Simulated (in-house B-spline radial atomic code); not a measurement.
Ac³⁺. Computed with a B-spline radial atomic code. Model: all-electron spherical atom, spin shells full or empty, radial basis limit, no spin-orbit coupling, Breit or QED, empty-state partial waves extrapolated as (l+1/2)^-4, RPA, G0W0 and static COHSEX of the highest shell as one setting changes (uncorrelated shells keep exact exchange).

Empty levels are discrete states of a finite basis, so the steps are uneven.

Without the two-electron picture change, core correlation of heavy ions comes too large.

Given: element Ac; charge 3; filled core Xe; hamiltonian one-electron scalar X2C; mean-field start Hartree-Fock; highest l of empty states 9; nuclear rms radius 5.6697 fm; lowest nl shells left uncorrelated 0; highest mean-field shell 6p; box radius 14.14 bohr.

Shell: 4f 7 7, 5d 5 5, 6s 1 1, 6p 3 3 (electrons up and down).

```
highest empty level kept (hartree)  RPA correlation energy (hartree)  G0W0 level (eV)  G0W0 minus most complete (meV)  COHSEX level (eV)  linearised minus solved G0W0 (meV)
                              5.33                          -0.87642          -46.996                           559.6            -48.159                                -0.1
                             10.67                           -1.2972           -47.23                           325.9            -48.684                                -0.1
                             18.67                           -1.7419          -47.357                           198.8            -48.966                                -0.2
                                32                           -2.2057          -47.425                           131.2            -49.121                                -0.2
                             53.33                           -2.8526          -47.467                            88.8            -49.221                                -0.2
                                96                           -3.5755            -47.5                            55.9            -49.311                                -0.2
                               160                           -4.3332          -47.522                            33.9            -49.373                                -0.2
                               320                                 ?                ?                               ?                  ?                                   ?
                               640                                 ?                ?                               ?                  ?                                   ?
                            1333.3                           -6.5169          -47.551                             4.3            -49.467                                -0.3
                              3200                           -6.9361          -47.554                             1.5            -49.475                                -0.3
                             10667                           -7.2057          -47.556                               0            -49.479                                -0.3
```

Question: What follows for highest empty level kept = 640?

Answer: RPA correlation energy -6.0095 hartree; G0W0 level -47.546 eV; G0W0 minus most complete 9.4 meV; COHSEX level -49.451 eV; linearised minus solved G0W0 -0.3 meV.

Question: What follows for highest empty level kept = 320?

Answer: RPA correlation energy -5.264 hartree; G0W0 level -47.537 eV; G0W0 minus most complete 18.7 meV; COHSEX level -49.421 eV; linearised minus solved G0W0 -0.2 meV.

Run times: 12 timed runs behind this took 2.7 to 5.1 s of wall time each (median 4.2 s), on one thread of Arm Neoverse N1. The hosts were shared, so the times are rough.
